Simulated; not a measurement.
C₂F₂N, doublet (typed; the unrestricted solution is spin-contaminated), geometry from GFN2-xTB. Base run: CCSD(T)/6-31G**.

Input for the program:
Input:
```yaml
crystal:
  periodic: [false, false, false]
  atoms:
    - {symbol: C, position_ang: [0.00264829, -0.06828774, -0.33519194]}
    - {symbol: C, position_ang: [-0.00792577, 0.20437077, 1.00315867]}
    - {symbol: F, position_ang: [1.10369101, -0.18963354, -1.05085347]}
    - {symbol: F, position_ang: [-1.08703009, -0.23997814, -1.05790539]}
    - {symbol: N, position_ang: [-0.01689762, 0.43571527, 2.13871848]}
basis:
  gaussian:
    orbitals: 6-31G__.json
magnetization: {spin_polarized: true, initial_magnetization: 1}
correlation: {method: ccsd_t}
```
The basis file holds 6-31G** in the JSON format of the Basis Set Exchange.

The base run was repeated with changes; each row names its change, and settings that it needs were set with it.

| change | ΔE vs base (kcal/mol) | MP2 correlation (Eh) | CC correlation without the perturbative part (Eh) | basis functions | core-seconds (rough) |
|---|---|---|---|---|---|
| base | 0.000 | -0.70093 | -0.73132 | 75 | 20 |
| lower_state_search = off | 0.000 | -0.70093 | -0.73132 | 75 | 10 |
| method = mp2 | 34.04 | -0.70093 | - | 75 | 2 |
| diis_vectors = 4 | 0.000 | -0.70093 | -0.73132 | 75 | 20 |
| electrons = outside_noble_gas | 0.000 | -0.70093 | -0.73132 | 75 | 20 |
| electrons = all | -11.21 | -0.71937 | -0.74891 | 75 | 20 |
| diis_vectors = 2 | 0.000 | -0.70093 | -0.73132 | 75 | 20 |
| fitting = cc-pVTZ-JKFIT (mean field), cc-pVTZ-RIFIT (correlation) | 0.060 | -0.70090 | -0.73135 | 75 | 10 |
| accuracy = high | -0.004 | -0.70094 | -0.73132 | 75 | 40 |
| method = bccd | 16.86 | -0.70093 | -0.72832 | 75 | 20 |
